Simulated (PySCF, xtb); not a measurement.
C4H10B, charge +1, multiplicity 1. Atoms are numbered in the order given.

```xyz
15

C     -0.3118    -2.5569     0.0000
C      0.6377    -1.3370     0.0000
B      0.0000     0.0000     0.0000
C     -0.6377     1.3370     0.0000
C      0.3118     2.5569     0.0000
H     -0.9503    -2.5697     0.8932
H      0.2929    -3.4728     0.0000
H     -0.9503    -2.5697    -0.8932
H      1.3146    -1.3444    -0.8822
H      1.3146    -1.3444     0.8822
H     -1.3146     1.3444    -0.8822
H     -1.3146     1.3444     0.8822
H     -0.2929     3.4728     0.0000
H      0.9503     2.5697     0.8932
H      0.9503     2.5697    -0.8932
```
Charge +1, spin multiplicity 1.

Geometry optimised at PBE0-D3(BJ)/def2-SVP. The spin state was assumed, not searched. The isomer is the one that the SMILES or the coordinates give; other isomers of the formula were not compared. Other conformers were not sampled.

Level of theory: C-PCM-PBE0/def2-SVP (PySCF).

The values are the electrostatic part of the solvation free energy, E(continuum) − E(gas) at the gas-phase geometry, in a cavity of scaled van der Waals radii (PySCF's table); cavitation and dispersion terms are not included. In vacuum the orbital gap is 7.54 eV.

```json
[
 {"solvent": "water", "ε": "78.36", "ΔG(elec) (kcal/mol)": "-55.7", "gap (eV)": "7.81"},
 {"solvent": "tetrahydrofuran", "ε": "7.43", "ΔG(elec) (kcal/mol)": "-48.7", "gap (eV)": "7.77"},
 {"solvent": "ethanol", "ε": "24.85", "ΔG(elec) (kcal/mol)": "-54.1", "gap (eV)": "7.80"}
]
```

For comparison, GFN2-xTB/ALPB(water) (xtb, at the GFN2-xTB geometry, all terms of that model) gives -53.8 kcal/mol.
